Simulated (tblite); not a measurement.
Species: C6H13PSi.
Cartesian coordinates in Å at the GFN2-xTB level; atoms count from 1:
```xyz
21
C6H13PSi angstrom
C     -2.123   -0.591   -1.743
C     -1.817   -0.445   -0.460
C     -2.639    0.388    0.477
P     -0.479   -1.444    0.313
C      0.941   -1.027   -0.842
C      1.192    0.309   -0.125
Si     3.001    0.863    0.046
C      0.474   -0.076    1.179
H     -1.549   -1.222   -2.400
H     -2.961   -0.079   -2.189
H     -3.623    0.589    0.056
H     -2.151    1.343    0.671
H     -2.759   -0.127    1.431
H      1.752   -1.742   -0.687
H      0.717   -0.974   -1.906
H      0.606    1.084   -0.629
H      3.042    2.070    0.872
H      3.757   -0.209    0.698
H      3.552    1.126   -1.284
H     -0.096    0.706    1.677
H      1.154   -0.526    1.906
```

Level: GFN2-xTB in tblite, geometry and Hessian alike; calculated harmonic values, unscaled, isolated species. The method is semi-empirical: single wavenumbers can be off by several per cent or more. Modes of hydrogen on silicon can be 10 to 20 % off. One conformer, not necessarily the lowest.

Harmonic wavenumbers (cm⁻¹): 40.7, 61.6, 103.9, 120.5, 156.9, 190.3, 236.6, 308.1, 317.6, 360.3, 405.9, 477.1, 538.5, 561.2, 619.3, 678.1, 694.9, 702.5, 767.7, 772.4, 779.9, 789.9, 809.1, 874.9, 888.0, 943.7, 991.3, 1000.4, 1002.8, 1032.3, 1065.2, 1110.8, 1159.2, 1164.8, 1190.4, 1260.6, 1266.7, 1393.3, 1411.4, 1444.9, 1451.4, 1476.9, 1486.5, 1675.4, 2257.0, 2263.2, 2268.9, 2929.5, 2957.8, 2963.0, 2988.7, 2992.9, 2995.6, 3006.2, 3023.9, 3077.4, 3105.2.

A = 2787, B = 773.2, C = 754.7 MHz; mass 144.052 u (most abundant isotopes); point group C1, symmetry number 1.

Question: What is the zero-point energy?

Answer: ½Σν̃ = 36307 cm⁻¹ = 103.81 kcal/mol.

Question: What is S at 298.15 K and 1 bar for an ideal gas of classical rigid rotors and harmonic oscillators?

Answer: Translation 40.83, rotation 29.67, vibration 32.99: S = 103.5 cal/(mol K).

Question: And Cp and H(298.15 K) − H(0)?

Answer: Cp = 43.29 cal/(mol K), of which vibrations give 35.34 (their classical limit is 57 R = 113.3); H(298.15 K) − H(0) = 7.57 kcal/mol without the zero-point energy, 5.20 from vibrations.

Question: How do the functions run with temperature in this model?

Answer: 
```
 T (K)  S (cal/(mol K))  Cp (cal/(mol K))  H − H(0) (kcal/mol)  G − H(0) (kcal/mol)  ln q(vib)
    50             60.1              13.9                 0.52                -2.48       0.66
   100             71.6              19.9                 1.37                -5.79       2.04
373.15            114.2              52.0                11.14               -31.46      10.05
   500            131.1              64.2                18.54               -47.03      13.79
   750            160.6              80.9                36.84               -83.61      20.93
  1000            185.5              91.9                58.53              -126.95      27.56
```

q(vib) and H(0) count from the zero-point level.

Question: What must be added to the electronic energy to get the Gibbs energy at 298.15 K and 1 bar?

Answer: ZPE + [H(298.15 K) − H(0)] − T·S = 103.81 + 7.57 − 30.86 = 80.52 kcal/mol.

Hindered rotation and anharmonicity are outside this model. Other conformers, if any are populated, would add a mixing term that is left out. The structure is chiral; the term R ln 2 for an equal mix with its mirror image is left out.

On one thread of an Arm Neoverse V1, on a shared host, this took 0.98 s of wall time. The figure is for the frequency step alone.
